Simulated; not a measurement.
Calculated with an electronic-structure code (gas phase, PBE0-D4/def2-TZVP geometries, no zero-point term in ΔE). CCSD(T)/CBS is the MP2 limit (def2-TZVPP, def2-QZVPP) plus CCSD(T) − MP2 in def2-TZVPP, frozen cores. DFT in def2-TZVPP. def2 core potentials past Kr. For In outer-core shells are correlated without core-valence functions, which leaves a few kJ/mol of doubt a bond. Each species was taken in one conformer, which may not be the lowest.

`O[Si]([SiH3])(S)Cl` + `[CH3][In]([SH])[SH]` → `C[Si](O)([SiH3])S` + `[SH][In]([SH])[Cl]`  (redistribution)

`O[Si]([SiH3])(S)Cl`:

```xyz
10

O     1.838   -0.789    0.258
Si    0.534   -0.060   -0.403
Si   -1.278   -0.389    1.025
S     1.035    1.996   -0.713
Cl    0.070   -0.876   -2.245
H     2.679   -0.709   -0.198
H    -1.577   -1.838    1.162
H    -2.452    0.308    0.439
H    -0.971    0.192    2.357
H     0.121    2.165   -1.682
```

`[CH3][In]([SH])[SH]`:

Z-matrix (Å, degrees):
```
C
In 1 2.137
H 1 1.089 2 110.1
H 1 1.090 2 109.5 3 -120.4
H 1 1.090 2 109.4 3 120.4
S 2 2.387 1 123.0 3 -0.9
S 2 2.391 1 124.3 3 179.1
H 6 1.343 2 93.9 1 180.0
H 7 1.343 2 93.9 1 -0.0
```

`C[Si](O)([SiH3])S`:

```xyz
13

C     0.658   -1.511    0.874
Si   -0.350   -0.068    0.261
O    -1.873   -0.510   -0.197
Si    0.567    1.002   -1.606
S    -0.397    1.286    1.929
H     0.699   -2.293    0.112
H     0.219   -1.939    1.779
H     1.680   -1.202    1.105
H    -2.478   -0.771    0.501
H     0.501    0.148   -2.823
H     1.993    1.330   -1.333
H    -0.169    2.269   -1.868
H    -1.049    2.257    1.267
```

`[SH][In]([SH])[Cl]`:

```xyz
6

S     0.401   -2.370    0.285
In    0.119   -0.115   -0.360
S    -0.609    1.644    1.045
Cl    0.598    0.425   -2.566
H     0.015   -2.126    1.550
H    -0.524    2.541    0.047
```

```tsv
level	ΔE (eV)
r2SCAN-D4	-0.30
ωB97X-V	-0.31
PBE	-0.26
r2SCAN	-0.30
MP2/def2-TZVPP	-0.23
CCSD(T)/def2-TZVPP	-0.27
MP2/def2-QZVPP	-0.22
HF/CBS(def2)	-0.44
```

**Question.** What does CCSD(T)/CBS give? (Estimate.)

**Answer.** The program gave: -0.27 eV. The listed levels differ from it by -0.03, -0.04, 0.01, -0.03, 0.04, 0.00, 0.05, -0.17 eV.

Largest T1 diagnostic among the species: 0.013.

In def2-TZVPP, CCSD(T) changes the Hartree–Fock value by +0.17 eV (the triples alone add +0.02 eV) and MP2 changes it by +0.22 eV. From PBE to PBE0 (25 % exact exchange), in def2-TZVPP and without D4, ΔE moves by −0.03 eV.

CCSD(T)/CBS has its own doubt, a few kJ/mol and more with outer-core shells, so smaller differences from it don't rank the levels.

Wall-clock times of runs on species here (6 to 13 atoms): PBE0-D4/def2-TZVPP single point (4 runs), 3.8 to 4.8 s each on 2 to 4 threads; r2SCAN-D4/def2-TZVPP single point (4 runs), 6 to 6.5 s each on 2 to 4 threads; wB97X-V/def2-TZVPP single point (4 runs), 8.5 to 11 s each on 2 to 4 threads; MP2/def2-QZVPP single point (3 runs), 20 to 31 s each on 4 threads; CCSD(T)/def2-TZVPP single point (4 runs), 3.6 s to 4.6 min each on 2 to 4 threads, plus one NVIDIA H100 GPU for one of the runs; PBE0-D4/def2-TZVP vibrational analysis (3 runs), 2.2 to 4 min each on 2 to 4 threads. They ran on various Arm Neoverse and Intel Xeon processors (where recorded). Some hosts and some GPUs were shared with other jobs. The program was a development build.
